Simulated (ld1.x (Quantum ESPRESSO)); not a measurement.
## Building the RRKJ potential for Md (PBE, scalar-relativistic).

ld1.x (Quantum ESPRESSO) 7.5 input, shortened:

```
&input
   title='Md', zed=101., rel=1, dft='PBE', iswitch=3,
   config='[Rn] 5f13 6d0.5 7s1.5 7p0'
 /
 &inputp
   pseudotype=2, tm=.false., rho0=0.02, lloc=-2, rcloc=2.30,
   nlcc=.true., rcore=0.60
 /
4
6S  1  0   2.00   0.00  1.55  1.55  0.0
6P  2  1   6.00   0.00  1.80  1.80  0.0
6D  3  2   0.50   0.00  2.80  2.80  0.0
5F  4  3  13.00   0.00  1.30  1.30  0.0
 &test
   configts(1)='5f13 6s2 6p6 6d0.5 7s1.5 7p0'
 /
```

Occupied shells without a wave of their own: 7s. They enter only through the test configuration that unscreens the potential, and ld1.x also counts them in the model core charge.

All-electron outer shells of the reference configuration (PBE, scalar-relativistic, ld1.x):

| shell | level (eV) | outermost node (bohr) | outermost maximum (bohr) |
| --- | --- | --- | --- |
| 5p | -292.35 | 0.35 | 0.60 |
| 5d | -141.67 | 0.37 | 0.67 |
| 6s | -62.17 | 0.65 | 1.12 |
| 6p | -25.42 | 0.75 | 1.38 |
| 5f | -5.55 | 0.36 | 0.81 |
| 7s | -4.25 | 1.47 | 3.15 |
| 7p | -0.98 | 1.97 | 5.07 |
| 6d | -0.55 | 0.89 | 2.45 |

Results:

```
Cutoffs needed           : 140 Ry and 180 Ry (the cutoffs (Ry, on a coarse ladder) from which the occupation-weighted sum of valence levels, in a spherical-Bessel basis at the reference potential, stays within 10 and 1 mRy of its value at 400 Ry)
Ghost test               : no extra level below or beside the all-electron valence levels (s, p, d, f tested) (spherical-Bessel basis up to 400 Ry, 20 bohr box)
Largest excitation error : -1442 meV (all-electron minus pseudo) for 5f11 6s2 6p6 6d0 7s0 7p0, out of 7 test configurations
```

ld1.x takes every shell without a wave as core, so the model core holds the 7s electrons as well and exchange and correlation see them twice. This cancels in the reference configuration, but the file is broken for other ones, and its errors say nothing about a proper core correction.

Generation and tests took about 4.6 s on one core of a shared server CPU.
